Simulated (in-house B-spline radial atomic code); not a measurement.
How G0W0 and RPA depend on the start: the tennessine ion Ts⁵⁺

Configuration [Rn] 5f14 6d10 7s2. Computed with an all-electron radial atomic-structure program (B-spline basis): all electrons, scalar-relativistic (spin-free one-electron X2C), finite nucleus, each spin shell either full or empty, empty states to l = 9 with an (l + 1/2)⁻⁴ tail; G0W0 by contour deformation at full frequency.

The configuration is carried over from the isoelectronic series.

Without the two-electron picture change, the correlation of inner shells comes somewhat too large for so heavy an element.

```json
{"start": "Hartree-Fock", "mean-field 7s (eV)": "-76.07", "G0W0 (eV)": "-78.07", "QP weight": "0.977", "RPA correlation (Eh)": "-10.726"}
{"start": "LDA VWN5", "mean-field 7s (eV)": "-71.96", "G0W0 (eV)": "-78.35", "QP weight": "0.966", "RPA correlation (Eh)": "-11.305"}
{"start": "PBE", "mean-field 7s (eV)": "-71.54", "G0W0 (eV)": "?", "QP weight": "?", "RPA correlation (Eh)": "?"}
{"start": "PBE0", "mean-field 7s (eV)": "-73.00", "G0W0 (eV)": "-78.18", "QP weight": "0.969", "RPA correlation (Eh)": "-11.146"}
{"start": "r2SCAN", "mean-field 7s (eV)": "-71.88", "G0W0 (eV)": "-78.26", "QP weight": "0.968", "RPA correlation (Eh)": "-11.194"}
{"start": "HSE06", "mean-field 7s (eV)": "-72.54", "G0W0 (eV)": "-78.21", "QP weight": "0.968", "RPA correlation (Eh)": "-11.156"}
{"start": "B3LYP (VWN-RPA)", "mean-field 7s (eV)": "-72.79", "G0W0 (eV)": "-78.29", "QP weight": "0.968", "RPA correlation (Eh)": "-11.177"}
{"start": "SCAN", "mean-field 7s (eV)": "-71.57", "G0W0 (eV)": "-78.24", "QP weight": "0.967", "RPA correlation (Eh)": "-11.223"}
{"start": "TPSS", "mean-field 7s (eV)": "-71.46", "G0W0 (eV)": "-78.27", "QP weight": "0.966", "RPA correlation (Eh)": "-11.279"}
{"start": "BHandHLYP", "mean-field 7s (eV)": "-74.32", "G0W0 (eV)": "-78.19", "QP weight": "0.972", "RPA correlation (Eh)": "-11"}
{"start": "CAM-B3LYP", "mean-field 7s (eV)": "-74.50", "G0W0 (eV)": "-78.27", "QP weight": "0.971", "RPA correlation (Eh)": "-11.126"}
{"start": "LC-wPBE", "mean-field 7s (eV)": "-75.77", "G0W0 (eV)": "-78.18", "QP weight": "0.973", "RPA correlation (Eh)": "-11.149"}
{"start": "wB97X", "mean-field 7s (eV)": "-75.30", "G0W0 (eV)": "-78.12", "QP weight": "0.973", "RPA correlation (Eh)": "-11.108"}
{"start": "PBEsol", "mean-field 7s (eV)": "-71.63", "G0W0 (eV)": "?", "QP weight": "?", "RPA correlation (Eh)": "?"}
{"start": "BLYP", "mean-field 7s (eV)": "-71.44", "G0W0 (eV)": "-78.37", "QP weight": "0.965", "RPA correlation (Eh)": "-11.301"}
{"start": "r2SCAN0", "mean-field 7s (eV)": "-73.27", "G0W0 (eV)": "-78.19", "QP weight": "0.971", "RPA correlation (Eh)": "-11.073"}
{"start": "LDA exchange-only", "mean-field 7s (eV)": "-70.35", "G0W0 (eV)": "-78.45", "QP weight": "0.965", "RPA correlation (Eh)": "-11.304"}
```

Q: What G0W0 level, weight and RPA correlation energy follow from the PBE start?

A: G0W0 level -78.28 eV, weight 0.965, RPA correlation -11.3 hartree.

Q: What G0W0 level, weight and RPA correlation energy follow from the PBEsol start?

A: G0W0 level -78.29 eV, weight 0.966, RPA correlation -11.302 hartree.

Q: How much of the dependence on the start does G0W0 remove?

A: The mean-field levels span 5.72 eV and the G0W0 levels 0.384 eV.

Time and hardware: 15 timed runs behind this took 12 to 19 s of wall time each (median 15 s), on one thread (processor not recorded).
